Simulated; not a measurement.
All-electron atom: Fl in [Rn] 5f14 6d10 7s2 7p1.5 7d0.5 (fractional occupations, a model configuration).

Method: scalar-relativistic Kohn-Sham, PBE, spin-polarised, spherical densities, point nucleus; open shells are filled with parallel spins first (spin-orbit coupling, left out, can overturn this in heavy ions); computed with a radial shooting solver on a logarithmic mesh with Libxc functionals.

Energy parts (eV):
| part | energy |
|---|---|
| total | -1345217.16 |
| kinetic | 1856602.98 |
| electron-nucleus | -3656200.60 |
| Hartree | 473685.12 |
| exchange-correlation | -19304.66 |

Orbitals (lengths in bohr, moments of r in powers of bohr; <r^-3> diverges for s and p1/2; r(90%) holds 90 % of the orbital's charge):
orbital,occ.,eigenvalue (eV),<1/r>,r(90%),<r^-3>,<r>
1s up,1,-203919.1,203.6,0.0180,-,0.009354
1s down,1,-203919.1,203.6,0.0180,-,0.009354
2s up,1,-41929.22,47.74,0.0626,-,0.03942
2s down,1,-41929.22,47.74,0.0626,-,0.03942
2p up,3,-30723.37,32.16,0.0669,127200,0.04060
2p down,3,-30723.36,32.16,0.0669,127200,0.04060
3s up,1,-11280.05,16.76,0.153,-,0.1035
3s down,1,-11280.05,16.76,0.153,-,0.1035
3p up,3,-8307.113,12.60,0.172,33770,0.1145
3p down,3,-8307.108,12.60,0.172,33770,0.1145
3d up,5,-6639.456,11.29,0.164,2865,0.1060
3d down,5,-6639.452,11.29,0.164,2865,0.1060
4s up,1,-3254.385,7.270,0.316,-,0.2208
4s down,1,-3254.379,7.270,0.316,-,0.2208
4p up,3,-2296.941,5.740,0.362,9884,0.2511
4p down,3,-2296.935,5.740,0.362,9884,0.2511
4d up,5,-1663.039,5.121,0.382,792.7,0.2595
4d down,5,-1663.033,5.121,0.382,792.7,0.2595
4f up,7,-1083.533,4.754,0.373,186.0,0.2459
4f down,7,-1083.527,4.754,0.373,186.0,0.2459
5s up,1,-863.1159,3.437,0.611,-,0.4347
5s down,1,-863.1041,3.437,0.611,-,0.4347
5p up,3,-544.2466,2.749,0.719,2861,0.5084
5p down,3,-544.2361,2.749,0.719,2861,0.5084
5d up,5,-311.8480,2.351,0.822,204.0,0.5720
5d down,5,-311.8338,2.351,0.822,204.0,0.5720
5f up,7,-100.3405,1.924,1.01,35.79,0.6727
5f down,7,-100.3204,1.924,1.01,35.80,0.6727
6s up,1,-167.0034,1.577,1.23,-,0.8772
6s down,1,-166.9710,1.577,1.23,-,0.8773
6p up,3,-79.5089,1.195,1.57,598.2,1.106
6p down,3,-79.4842,1.195,1.57,598.3,1.106
6d up,5,-19.2783,0.8362,2.31,25.97,1.549
6d down,5,-19.0822,0.8420,2.28,26.35,1.536
7s up,1,-18.1126,0.5980,3.10,-,2.144
7s down,1,-17.5093,0.6054,3.07,-,2.122
7p up,1.5,-5.2035,0.3682,5.08,45.55,3.390
7p down,0,-4.1964,0.3737,4.97,47.61,3.337
7d up,0.5,-0.4736,0.09791,19.1,0.1076,12.49

The highest occupied level is 7d up at -0.474 eV. The configuration is held as typed, so some empty levels lie below it. Summed over all electrons, <r^2> = 173.6 bohr^2, which gives a Langevin (diamagnetic) susceptibility term of -137 x 10^-6 cm^3/mol. Spin moment in Bohr magnetons: 2. The density falls to 0.001 e/bohr^3 at r = 4.60 bohr.

The calculation behind this took 0.56 s on one thread (processor not recorded).
